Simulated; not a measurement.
**A basis-limit estimate, worked out**

An elementary step of C3H8BF, singlet (C₃H₈BF ([CH3][CH2][B]([CH3])[F]) → CH₂BF ([CH2][B][F]) + C₂H₆ (CC); bonds formed: C2–H5; bonds broken: B1–C2, C4–H5). “Start” is the structure reached by relaxing down from the saddle towards the reactants; PBE0-D4/def2-TZVP structures. The saddle:

B1  (-0.860, 0.608, 0.423)
C2  (0.733, -0.135, 0.206)
C3  (0.748, -1.621, -0.104)
C4  (-1.091, 1.852, -0.254)
H5  (-0.235, 0.351, -0.671)
F6  (-1.649, -0.232, 1.116)
H7  (1.485, 0.429, -0.352)
H8  (0.958, 0.044, 1.264)
H9  (1.716, -2.059, 0.146)
H10  (0.559, -1.811, -1.164)
H11  (-0.017, -2.143, 0.471)
H12  (-0.291, 2.367, -0.777)
H13  (-2.056, 2.350, -0.304)
(Å)

Basis: def2-TZVPP and def2-QZVPP; cores frozen in the correlated methods.

Energies in eV:

| quantity | saddle | start |
| --- | --- | --- |
| Hartree–Fock, triple zeta (X = 3) | -6596.40714 | -6600.48307 |
| Hartree–Fock, quadruple zeta (X = 4) | -6596.71805 | -6600.78696 |
| MP2 correlation, X = 3 | -24.67405 | -23.84268 |
| MP2 correlation, X = 4 | -26.41209 | -25.57647 |
| CCSD(T) correlation, X = 3 | -26.75382 | -25.97243 |

(1) Work out the barrier at the basis limit: extrapolate Hartree–Fock as E(X) = E∞ + A exp(−7.88 √X) and the MP2 correlation as E(X) = E∞ + B X^−2.97 (the exponents that Neese and Valeev fitted for def2-TZVPP and QZVPP), then add CCSD(T) − MP2 in triple zeta.

No T1 diagnostic of these runs exceeds 0.012.

Answers

(1) Each step is linear, so take the differences first (saddle − start): Hartree–Fock 4.07593 (X = 3) and 4.06891 (X = 4); MP2 correlation -0.83137 and -0.83562; CCSD(T) correlation -0.78139.
Two points give E∞ = E(4) + w [E(4) − E(3)], with w = 1/(exp(7.88 (2 − √3)) − 1) = 0.1377 for Hartree–Fock and w = 1/((4/3)^2.97 − 1) = 0.7407 for the correlation.
Hartree–Fock: 4.06891 + 0.1377 × (-0.00702) = 4.0679 eV.
MP2 correlation: -0.83562 + 0.7407 × (-0.00425) = -0.8388 eV.
CCSD(T) − MP2: -0.78139 − (-0.83137) = 0.0500 eV.
Sum: 4.0679 + (-0.8388) + 0.0500 = 3.2791 eV, or 75.62 kcal/mol. Plain CCSD(T) in triple zeta gives 3.2945 eV, so the larger basis shifts the result by -0.0154 eV.

Labels in which every atom is bracketed show which atoms are joined, not bond orders.

For scale, one of the runs: CCSD(T)/def2-TZVPP, 267 basis functions, launched by `dft run in.yaml --threads 8 --pin off --events-out ev --progress --plain --max-ram 19148MiB`. The run took 98 s on 8 CPU threads of an Intel Xeon Platinum 8488C (shared host), with 7.2 GiB of host memory at its peak.
